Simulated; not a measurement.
Rf3+, configuration [Rn] 5f14 7s1 (the NIST ground configuration).

Calculated with a radial shooting solver on a logarithmic mesh with Libxc functionals: Dirac Kohn-Sham, PBE, spin-unpolarised, spherical densities, point nucleus.

Energy parts (hartree):
part                        energy
total                  -38777.3525
kinetic                 52041.2366
electron-nucleus      -104262.8153
Hartree                 14050.3009
exchange-correlation     -606.0746

Orbitals (lengths in bohr, moments of r in powers of bohr; <r^-3> diverges for s and p1/2):
orbital  occ.  eigenvalue (hartree)  <r^-3>      <r^2>   <1/r>       <r^4>
1s1/2       2             -5799.540       -  0.0001798   158.3   9.753e-08
2s1/2       2             -1138.579       -   0.002595   41.24  0.00001235
2p1/2       2             -1100.966       -   0.001733   40.98   6.779e-06
2p3/2       4             -835.9841   55700   0.002888   26.31  0.00001647
3s1/2       2             -298.9009       -    0.01696   14.67   0.0004408
3p1/2       2             -282.0421       -    0.01505   14.52   0.0003658
3p3/2       4             -219.0407   14600    0.02106   10.61   0.0006949
3d3/2       4             -194.1653    2630    0.01555   10.51   0.0004256
3d5/2       6             -182.5021    1863    0.01710   9.847   0.0005052
4s1/2       2             -82.19226       -    0.07693   6.267    0.008466
4p1/2       2             -74.38012       -    0.07566   6.135    0.008380
4p3/2       4             -56.97799    4121     0.1007   4.802     0.01469
4d3/2       4             -45.16234   715.3    0.09712   4.632     0.01439
4d5/2       6             -42.16195   490.5     0.1045   4.396     0.01660
4f5/2       6             -26.59673   129.6    0.09259   4.168     0.01470
4f7/2       8             -25.74426   119.0    0.09595   4.079     0.01572
5s1/2       2             -20.25170       -     0.3084   2.859      0.1326
5p1/2       2             -16.97008       -     0.3266   2.738      0.1511
5p3/2       4             -12.30932    1095     0.4352   2.222      0.2690
5d3/2       4              -7.63756   165.5     0.5149   2.005      0.3957
5d5/2       6              -6.95958   110.9     0.5580   1.908      0.4660
5f5/2       6              -1.73053   17.60      1.018   1.432       1.994
5f7/2       8              -1.62025   15.67      1.083   1.389       2.287
6s1/2       2              -3.87439       -      1.447   1.199       2.991
6p1/2       2              -2.85520       -      1.756   1.075       4.535
6p3/2       4              -2.08294   168.5      2.540  0.8585       9.547
7s1/2       1              -1.02914       -      8.128  0.4708       93.31

The highest occupied level is 7s1/2 at -28.004 eV. Summed over all electrons, <r^2> = 51.26 bohr^2, which gives a Langevin (diamagnetic) susceptibility term of -40.6 x 10^-6 cm^3/mol. For comparison, the ionisation energy in NIST's Atomic Spectra Database is 31.87 eV (theoretical). In exact Kohn-Sham theory the highest level is minus the ionisation energy, but local and semilocal functionals leave it too shallow, through self-interaction and a potential that decays too fast; potentials with the right tail come closer.

Beside tabulated values, note that spin-unpolarised runs miss the spin-polarisation part of the exchange energy of open shells.

Run time: the calculation behind this took 0.19 s on one thread (processor not recorded).
